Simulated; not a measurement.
Values are calculated unless marked as measured or tabulated.
All-electron atom: Es XVIII in [Hg] 5f2. Level of theory: scalar-relativistic Kohn-Sham, PBE, spin-unpolarised, spherical densities, point nucleus (a radial shooting solver on a logarithmic mesh with Libxc functionals).

Unscreened Slater integrals over Kohn-Sham orbitals (eV).

\begin{tabular}{lr}
integral & value \\ \hline
F0(5f,5f) & 29.224 \\
F2(5f,5f) & 15.264 \\
F4(5f,5f) & 10.325 \\
F6(5f,5f) & 7.7315 \\
F0(5f,6s) & 24.995 \\
G3(5f,6s) & 6.4259 \\
F0(5f,5d) & 31.322 \\
F2(5f,5d) & 16.157 \\
F4(5f,5d) & 10.894 \\
G1(5f,5d) & 20.000 \\
G3(5f,5d) & 12.681 \\
G5(5f,5d) & 9.1898 \\
F0(5f,5p) & 32.655 \\
F2(5f,5p) & 16.202 \\
G2(5f,5p) & 14.541 \\
G4(5f,5p) & 10.043 \\
F0(6s,6s) & 22.719 \\
F0(6s,5d) & 26.095 \\
G2(6s,5d) & 4.6123 \\
F0(6s,5p) & 26.754 \\
G1(6s,5p) & 2.8147 \\
F0(5d,5d) & 34.076 \\
F2(5d,5d) & 18.143 \\
F4(5d,5d) & 12.484 \\
F0(5d,5p) & 35.891 \\
F2(5d,5p) & 18.956 \\
G1(5d,5p) & 23.797 \\
G3(5d,5p) & 15.117 \\
F0(5p,5p) & 38.145 \\
F2(5p,5p) & 20.581 \\
\end{tabular}

Derived for the open shells (J is the average intra-shell exchange parameter used in DFT+U). 5f: F4/F2 = 0.676, F6/F2 = 0.507, J = (286 F2 + 195 F4 + 250 F6)/6435 = 1.292 eV.

Run time: the calculation behind this took 0.18 s of wall time on one thread (processor not recorded).
